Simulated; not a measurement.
Values are calculated unless marked as measured or tabulated.
Dynamic dipole polarisability and lines of the rutherfordium ion Rf2+, [Rn] 5f14 7s2. Code: a radial shooting solver on a logarithmic mesh with Libxc functionals. Model: scalar-relativistic Kohn-Sham, LDA (Slater exchange, VWN5 correlation), spin-unpolarised, spherical densities, finite nucleus; Fermi nuclear charge, rms radius of each element as measured or else 0.836 A^(1/3) + 0.57 fm. Time-dependent linear response with the Hartree and adiabatic LDA kernel, continuum included through the Sternheimer equations, no spin-orbit coupling, so fine structure and intercombination lines are absent. Lines are the poles of the dipole polarisability below minus the highest occupied eigenvalue, found on a grid refined at the orbital gaps; the lowest seven at most are given, and weak or close lines can be missed. The first line takes the name of the lowest orbital gap if no other gap lies below it; otherwise a line is named after a gap within 0.6 % of it, if that gap stands alone.

photon energy (eV),alpha (bohr^3)
0,27.25
0.339,27.28
2.375,29.12
4.410,35.32
6.445,56.21
8.481,940.4
10.516,-38.71
12.552,-13.37
14.587,-4.235
16.622,-0.6090
18.658,12.27

Lines (eV, oscillator strength): 8.584 (144.4 nm, 7s-7p), f = 2.21; 15.303 (81.02 nm, 7s-8p), f = 0.0292; 18.694 (66.32 nm, unassigned), f = 0.00435; 19.461 (63.71 nm, unassigned), f = 0.318. Higher lines, where found, are left out when the end of the mesh affects them. Those listed give 84 % of the static polarisability (sum of f/w^2). Orbital energy gaps for comparison: 7s-7p 7.747 eV; 7s-8p 15.345 eV; 7s-9p 17.676 eV; 5f-6d 17.914 eV. At laser wavelengths: 1550 nm 27.44, 1064 nm 27.67, 780 nm 28.05, 532 nm 29.04, 355 nm 31.72, 266 nm 36.65, 193 nm 55.78 bohr^3.

Timing: the run behind this needed 6.6 s of wall time on one thread (processor not recorded).
